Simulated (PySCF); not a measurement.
A series of derivatives of CN[SiH](N)F

Parent skeleton `[CH3:1][NH:2][SiH:3]([NH2:4])[F:5]`; one hydrogen on atom 1 is replaced by X. Hydrogens on one atom are averaged.

PySCF 2.14.0 with density-fitted response routines calculation with coordinates at the GFN2-xTB level and NMR shieldings at PBE0/pcSseg-1/GIAO; no solvent, a single conformation, no relativistic terms, equivalent nuclei averaged.

δ = σ(ref) − σ, references computed at the same level: $^{13}$C (186.93 ppm), $^{29}$Si (349.16 ppm), $^{1}$H (31.72 ppm) vs TMS; $^{15}$N (267.73 ppm) against NH3; CFCl3 for $^{19}$F (170.95 ppm).

Question: Order these by the shift of C1, most shielded first.
A. X = propynyl
B. X = C2H5
C. X = CH=NH
D. X = allyl
E. X = CH2NH2

Answer: A (33.3 ppm), D (45.4 ppm), B (47.5 ppm), C (49.1 ppm), E (51.8 ppm).

Unscaled 19F shifts against computed CFCl3 carry errors that often reach 10 to 50 ppm. Experimental scales use liquid or dissolved standards, which lie at an offset from isolated NH3 (liquid NH3: subtract about 20 ppm).

Run times: 5 timed runs behind this (PBE0/pcSseg-1 NMR shielding; inputs of 15 to 19 atoms) took 34 to 68 s of wall time each (median 51 s), on one thread of Arm Neoverse N1 or Arm Neoverse V1. The hosts were shared, so the times are rough.
